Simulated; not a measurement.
**Nudged elastic band run: Cl2FH2Si**

Input:

```yaml
crystal:
  periodic: [false, false, false]
  atoms:
    - { symbol: Si, position_ang: [-0.215356, -0.267569, -0.395661] }
    - { symbol: H, position_ang: [0.605411, -0.453247, 3.298019] }
    - { symbol: Cl, position_ang: [1.861894, -0.117727, -0.487325] }
    - { symbol: H, position_ang: [-0.778199, 1.121913, -0.373972] }
    - { symbol: F, position_ang: [-0.730063, -0.96359, -1.778446] }
    - { symbol: Cl, position_ang: [-0.171688, 0.574221, 3.102385] }
magnetization:
  spin_polarized: true
  initial_magnetization: 1
basis:
  gaussian: { orbitals: def2-SVP }
hamiltonian:
  xc: b3lyp
neb:
  order_check: false
  images: 7
  f_tol: 0.05
  max_iterations: 60
  final_atoms:
    - { symbol: Si, position_ang: [-0.38904935, -0.29666145, -0.35916042] }
    - { symbol: H, position_ang: [0.88849526, 0.01260984, 2.61209916] }
    - { symbol: Cl, position_ang: [1.65428377, -0.38395937, 0.09524229] }
    - { symbol: H, position_ang: [-0.79977033, 1.14338518, -0.34361165] }
    - { symbol: F, position_ang: [-0.56756791, -0.83544812, -1.88311465] }
    - { symbol: Cl, position_ang: [-0.21439244, 0.25407492, 3.24354527] }
  initial_path:
    images:
      - { positions_ang: [[-0.215356, -0.267569, -0.395661], [0.605411, -0.453247, 3.298019], [1.861894, -0.117727, -0.487325], [-0.778199, 1.121913, -0.373972], [-0.730063, -0.96359, -1.778446], [-0.171688, 0.574221, 3.102385]] }
      - { positions_ang: [[-0.15568616, -0.19459195, -0.2972909], [0.44292456, -0.34872625, 2.89987326], [1.91042503, -0.10162478, -0.52409384], [-0.72981126, 1.15779133, -0.39797211], [-0.73938578, -1.02619428, -1.48558227], [-0.15646739, 0.40734692, 3.17006586]] }
      - { positions_ang: [[-0.09601632, -0.1216149, -0.1989208], [0.28043812, -0.2442055, 2.50172753], [1.95895606, -0.08552257, -0.56086268], [-0.68142352, 1.19366966, -0.42197222], [-0.74870857, -1.08879855, -1.19271855], [-0.14124678, 0.24047285, 3.23774673]] }
      - { positions_ang: [[-0.03634647, -0.04863785, -0.1005507], [0.11795168, -0.13968475, 2.10358179], [2.00748709, -0.06942035, -0.59763152], [-0.63303578, 1.229548, -0.44597234], [-0.75803135, -1.15140283, -0.89985482], [-0.12602617, 0.07359877, 3.30542759]] }
      - { positions_ang: [[0.02332337, 0.02433921, -0.0021806], [-0.04453476, -0.035164, 1.70543605], [2.05601812, -0.05331813, -0.63440037], [-0.58464804, 1.26542633, -0.46997245], [-0.76735413, -1.2140071, -0.60699109], [-0.11080556, -0.09327531, 3.37310846]] }
      - { positions_ang: [[-0.07976981, -0.05591096, -0.09142556], [0.18872274, -0.02322054, 1.93210183], [1.95558454, -0.13597844, -0.4519897], [-0.63842861, 1.23491604, -0.43838225], [-0.71740758, -1.11936736, -0.92602198], [-0.13670228, -0.00643775, 3.34071766]] }
      - { positions_ang: [[-0.18286299, -0.13616112, -0.18067051], [0.42198025, -0.01127708, 2.1587676], [1.85515095, -0.21863875, -0.26957904], [-0.69220918, 1.20440576, -0.40679205], [-0.66746102, -1.02472761, -1.24505287], [-0.162599, 0.0803998, 3.30832687]] }
      - { positions_ang: [[-0.28595617, -0.21641128, -0.26991547], [0.65523775, 0.00066638, 2.38543338], [1.75471736, -0.30129906, -0.08716837], [-0.74598975, 1.17389547, -0.37520185], [-0.61751446, -0.93008787, -1.56408376], [-0.18849572, 0.16723736, 3.27593607]] }
      - { positions_ang: [[-0.38904935, -0.29666145, -0.35916042], [0.88849526, 0.01260984, 2.61209916], [1.65428377, -0.38395937, 0.09524229], [-0.79977033, 1.14338518, -0.34361165], [-0.56756791, -0.83544812, -1.88311465], [-0.21439244, 0.25407492, 3.24354527]] }
```

Launched with:

```bash
$ dft run input.yaml --threads 2 --pin off --max-ram 3072MiB --backend cpu --events-out ev --progress --plain --runs-dir out
```

Output, in part (warnings, iteration lines):

```
WARN: NEB end point (image 0): max|allowed force component| = 3.014e-1 eV/Å (the criterion of neb.relax_end_points is 1.000e-2). That is over neb.f_tol: it is no minimum, so the barrier can be far off. Relax it first
NEB end point (image 8): max|allowed force component| = 2.492e-2 eV/Å (the criterion of neb.relax_end_points is 1.000e-2)
NEB iter   1: max|band force component| = 1.835e1 eV/Å  barrier→ = 3.1962 eV  barrier← = 3.2497 eV  Δτ_max = 0.2000 Å  (243 SCF iters)
NEB iter   2: max|band force component| = 5.099e0 eV/Å  barrier→ = 0.5326 eV  barrier← = 0.5861 eV  Δτ_max = 0.2000 Å  (208 SCF iters)
NEB iter   3: max|band force component| = 2.838e0 eV/Å  barrier→ = 0.3590 eV  barrier← = 0.4125 eV  Δτ_max = 0.2000 Å  (207 SCF iters)
NEB iter   4: max|band force component| = 5.857e-1 eV/Å  barrier→ = 0.3471 eV  barrier← = 0.4006 eV  Δτ_max = 0.1851 Å  (207 SCF iters)
NEB iter   5: max|band force component| = 8.098e-1 eV/Å  barrier→ = 0.7063 eV  barrier← = 0.7597 eV  Δτ_max = 0.0987 Å  (201 SCF iters)
NEB iter   6: max|band force component| = 1.126e0 eV/Å  barrier→ = 0.4795 eV  barrier← = 0.5330 eV  Δτ_max = 0.2000 Å  (196 SCF iters)
NEB iter   7: max|band force component| = 2.415e-1 eV/Å  barrier→ = 0.1728 eV  barrier← = 0.2263 eV  CI = image 4  Δτ_max = 0.1979 Å  (188 SCF iters)
NEB iter   8: max|band force component| = 2.122e-1 eV/Å  barrier→ = 0.1590 eV  barrier← = 0.2125 eV  CI = image 4  Δτ_max = 0.1976 Å  (191 SCF iters)
NEB iter   9: max|band force component| = 1.356e-1 eV/Å  barrier→ = 0.1536 eV  barrier← = 0.2071 eV  CI = image 4  Δτ_max = 0.1144 Å  (199 SCF iters)
NEB iter  10: max|band force component| = 1.026e-1 eV/Å  barrier→ = 0.1542 eV  barrier← = 0.2077 eV  CI = image 4  Δτ_max = 0.1927 Å  (192 SCF iters)
NEB iter  11: max|band force component| = 1.497e-1 eV/Å  barrier→ = 0.1613 eV  barrier← = 0.2148 eV  CI = image 4  Δτ_max = 0.0971 Å  (206 SCF iters)
NEB iter  12: max|band force component| = 1.071e-1 eV/Å  barrier→ = 0.1708 eV  barrier← = 0.2243 eV  CI = image 4  Δτ_max = 0.0947 Å  (199 SCF iters)
NEB iter  13: max|band force component| = 1.734e-1 eV/Å  barrier→ = 0.1820 eV  barrier← = 0.2355 eV  CI = image 4  Δτ_max = 0.0480 Å  (200 SCF iters)
NEB iter  14: max|band force component| = 1.465e-1 eV/Å  barrier→ = 0.1897 eV  barrier← = 0.2431 eV  CI = image 4  Δτ_max = 0.0956 Å  (195 SCF iters)
NEB iter  15: max|band force component| = 1.975e-1 eV/Å  barrier→ = 0.2089 eV  barrier← = 0.2624 eV  CI = image 4  Δτ_max = 0.0479 Å  (205 SCF iters)
NEB iter  16: max|band force component| = 1.468e-1 eV/Å  barrier→ = 0.2178 eV  barrier← = 0.2713 eV  CI = image 4  Δτ_max = 0.0961 Å  (198 SCF iters)
NEB iter  17: max|band force component| = 1.300e-1 eV/Å  barrier→ = 0.2093 eV  barrier← = 0.2628 eV  CI = image 4  Δτ_max = 0.1928 Å  (197 SCF iters)
NEB iter  18: max|band force component| = 1.195e-1 eV/Å  barrier→ = 0.2107 eV  barrier← = 0.2642 eV  CI = image 4  Δτ_max = 0.0946 Å  (199 SCF iters)
NEB iter  19: max|band force component| = 1.146e-1 eV/Å  barrier→ = 0.2120 eV  barrier← = 0.2654 eV  CI = image 4  Δτ_max = 0.0481 Å  (199 SCF iters)
NEB iter  20: max|band force component| = 1.106e-1 eV/Å  barrier→ = 0.2132 eV  barrier← = 0.2667 eV  CI = image 4  Δτ_max = 0.0479 Å  (192 SCF iters)
NEB iter  21: max|band force component| = 1.139e-1 eV/Å  barrier→ = 0.2146 eV  barrier← = 0.2681 eV  CI = image 4  Δτ_max = 0.0952 Å  (192 SCF iters)
NEB iter  22: max|band force component| = 1.185e-1 eV/Å  barrier→ = 0.2050 eV  barrier← = 0.2585 eV  CI = image 4  Δτ_max = 0.0956 Å  (185 SCF iters)
NEB iter  23: max|band force component| = 1.039e-1 eV/Å  barrier→ = 0.1920 eV  barrier← = 0.2455 eV  CI = image 4  Δτ_max = 0.0960 Å  (183 SCF iters)
NEB iter  24: max|band force component| = 8.578e-2 eV/Å  barrier→ = 0.1800 eV  barrier← = 0.2335 eV  CI = image 4  Δτ_max = 0.0959 Å  (194 SCF iters)
NEB iter  25: max|band force component| = 1.236e-1 eV/Å  barrier→ = 0.1708 eV  barrier← = 0.2243 eV  CI = image 4  Δτ_max = 0.1426 Å  (188 SCF iters)
NEB iter  26: max|band force component| = 6.460e-2 eV/Å  barrier→ = 0.1600 eV  barrier← = 0.2134 eV  CI = image 4  Δτ_max = 0.0714 Å  (189 SCF iters)
NEB iter  27: max|band force component| = 1.218e-1 eV/Å  barrier→ = 0.1656 eV  barrier← = 0.2191 eV  CI = image 4  Δτ_max = 0.0361 Å  (193 SCF iters)
NEB iter  28: max|band force component| = 1.234e-1 eV/Å  barrier→ = 0.1649 eV  barrier← = 0.2184 eV  CI = image 4  Δτ_max = 0.0179 Å  (188 SCF iters)
NEB iter  29: max|band force component| = 7.325e-2 eV/Å  barrier→ = 0.1663 eV  barrier← = 0.2198 eV  CI = image 4  Δτ_max = 0.0359 Å  (187 SCF iters)
NEB iter  30: max|band force component| = 6.572e-2 eV/Å  barrier→ = 0.1699 eV  barrier← = 0.2234 eV  CI = image 4  Δτ_max = 0.0719 Å  (182 SCF iters)
NEB iter  31: max|band force component| = 8.258e-2 eV/Å  barrier→ = 0.1797 eV  barrier← = 0.2332 eV  CI = image 4  Δτ_max = 0.1441 Å  (192 SCF iters)
NEB iter  32: max|band force component| = 2.389e-1 eV/Å  barrier→ = 0.2135 eV  barrier← = 0.2670 eV  CI = image 4  Δτ_max = 0.0713 Å  (200 SCF iters)
NEB iter  33: max|band force component| = 3.151e-1 eV/Å  barrier→ = 0.2362 eV  barrier← = 0.2897 eV  CI = image 4  Δτ_max = 0.1412 Å  (199 SCF iters)
NEB iter  34: max|band force component| = 4.911e-1 eV/Å  barrier→ = 0.3009 eV  barrier← = 0.3544 eV  CI = image 4  Δτ_max = 0.1394 Å  (200 SCF iters)
NEB iter  35: max|band force component| = 7.757e-1 eV/Å  barrier→ = 0.4002 eV  barrier← = 0.4537 eV  CI = image 4  Δτ_max = 0.2000 Å  (202 SCF iters)
NEB iter  36: max|band force component| = 1.018e0 eV/Å  barrier→ = 0.4400 eV  barrier← = 0.4935 eV  CI = image 4  Δτ_max = 0.2000 Å  (204 SCF iters)
NEB iter  37: max|band force component| = 6.289e-1 eV/Å  barrier→ = 0.3130 eV  barrier← = 0.3665 eV  CI = image 4  Δτ_max = 0.1958 Å  (202 SCF iters)
NEB iter  38: max|band force component| = 5.951e-1 eV/Å  barrier→ = 0.3539 eV  barrier← = 0.4073 eV  CI = image 4  Δτ_max = 0.1961 Å  (208 SCF iters)
NEB iter  39: max|band force component| = 9.480e-1 eV/Å  barrier→ = 0.4059 eV  barrier← = 0.4594 eV  CI = image 4  Δτ_max = 0.1956 Å  (222 SCF iters)
NEB iter  40: max|band force component| = 1.302e0 eV/Å  barrier→ = 0.5647 eV  barrier← = 0.6182 eV  CI = image 4  Δτ_max = 0.2000 Å  (211 SCF iters)
NEB iter  41: max|band force component| = 1.489e0 eV/Å  barrier→ = 0.5680 eV  barrier← = 0.6215 eV  CI = image 4  Δτ_max = 0.1962 Å  (209 SCF iters)
NEB iter  42: max|band force component| = 1.595e0 eV/Å  barrier→ = 0.7548 eV  barrier← = 0.8083 eV  CI = image 4  Δτ_max = 0.1961 Å  (212 SCF iters)
NEB iter  43: max|band force component| = 1.813e0 eV/Å  barrier→ = 0.7749 eV  barrier← = 0.8284 eV  CI = image 4  Δτ_max = 0.2000 Å  (202 SCF iters)
NEB iter  44: max|band force component| = 1.865e0 eV/Å  barrier→ = 0.7879 eV  barrier← = 0.8414 eV  CI = image 4  Δτ_max = 0.1995 Å  (211 SCF iters)
NEB iter  45: max|band force component| = 1.960e0 eV/Å  barrier→ = 0.7774 eV  barrier← = 0.8308 eV  CI = image 4  Δτ_max = 0.2000 Å  (208 SCF iters)
NEB iter  46: max|band force component| = 2.040e0 eV/Å  barrier→ = 0.9907 eV  barrier← = 1.0442 eV  CI = image 4  Δτ_max = 0.1997 Å  (216 SCF iters)
NEB iter  47: max|band force component| = 1.908e0 eV/Å  barrier→ = 0.7291 eV  barrier← = 0.7825 eV  CI = image 4  Δτ_max = 0.1985 Å  (213 SCF iters)
NEB iter  48: max|band force component| = 1.882e0 eV/Å  barrier→ = 0.8867 eV  barrier← = 0.9402 eV  CI = image 4  Δτ_max = 0.2000 Å  (212 SCF iters)
NEB iter  49: max|band force component| = 2.064e0 eV/Å  barrier→ = 0.8443 eV  barrier← = 0.8978 eV  CI = image 4  Δτ_max = 0.2000 Å  (208 SCF iters)
NEB iter  50: max|band force component| = 2.133e0 eV/Å  barrier→ = 1.0433 eV  barrier← = 1.0968 eV  CI = image 4  Δτ_max = 0.2000 Å  (211 SCF iters)
NEB iter  51: max|band force component| = 1.715e0 eV/Å  barrier→ = 0.7641 eV  barrier← = 0.8176 eV  CI = image 4  Δτ_max = 0.2000 Å  (194 SCF iters)
NEB iter  52: max|band force component| = 1.161e0 eV/Å  barrier→ = 0.6232 eV  barrier← = 0.6767 eV  CI = image 4  Δτ_max = 0.1986 Å  (196 SCF iters)
NEB iter  53: max|band force component| = 9.138e-1 eV/Å  barrier→ = 0.9766 eV  barrier← = 1.0301 eV  CI = image 4  Δτ_max = 0.1992 Å  (192 SCF iters)
NEB iter  54: max|band force component| = 8.835e-1 eV/Å  barrier→ = 0.6723 eV  barrier← = 0.7258 eV  CI = image 4  Δτ_max = 0.0998 Å  (198 SCF iters)
NEB iter  55: max|band force component| = 6.714e-1 eV/Å  barrier→ = 0.5563 eV  barrier← = 0.6098 eV  CI = image 4  Δτ_max = 0.2000 Å  (195 SCF iters)
NEB iter  56: max|band force component| = 5.966e-1 eV/Å  barrier→ = 0.4817 eV  barrier← = 0.5352 eV  CI = image 4  Δτ_max = 0.1011 Å  (203 SCF iters)
NEB iter  57: max|band force component| = 4.565e-1 eV/Å  barrier→ = 0.4015 eV  barrier← = 0.4550 eV  CI = image 4  Δτ_max = 0.1884 Å  (196 SCF iters)
NEB iter  58: max|band force component| = 3.732e-1 eV/Å  barrier→ = 0.3078 eV  barrier← = 0.3613 eV  CI = image 4  Δτ_max = 0.1803 Å  (200 SCF iters)
NEB iter  59: max|band force component| = 9.699e-1 eV/Å  barrier→ = 0.4149 eV  barrier← = 0.4684 eV  CI = image 4  Δτ_max = 0.1349 Å  (201 SCF iters)
NEB iter  60: max|band force component| = 4.626e-1 eV/Å  barrier→ = 0.2999 eV  barrier← = 0.3534 eV  CI = image 4  Δτ_max = 0.1883 Å  (193 SCF iters)
Error: NEB band did not converge after 60 iterations: max|band force component| = 4.63e-1 eV/Å (threshold 5.0e-2); raise `neb.max_iterations` in a new run, which can start from the last band evaluated (`neb.initial_path`, with `crystal.atoms` and `neb.final_atoms` set to its first and last images), …
```

It did not converge within its limit. The band didn't meet its force threshold, so its energies are provisional: the largest band force was still 0.46 eV/Å, and over the last iterations the top moved between 0.30 and 0.41 eV. The end points aren't both relaxed to the band's threshold either.

Final band:

| image | path coordinate (Å) | energy (eV) |
| --- | --- | --- |
| 0 | 0.00 | 0.000 |
| 1 | 1.13 | 0.023 |
| 2 | 2.27 | 0.049 |
| 3 | 3.40 | 0.071 |
| 4 | 4.54 | 0.300 |
| 5 | 6.07 | 0.050 |
| 6 | 7.61 | 0.023 |
| 7 | 9.15 | 0.014 |
| 8 | 10.68 | -0.053 |

The run took 9.6 min on 2 threads of Intel(R) Xeon(R) Platinum 8488C (Sapphire Rapids), on a shared host, peak memory 0.27 GiB.
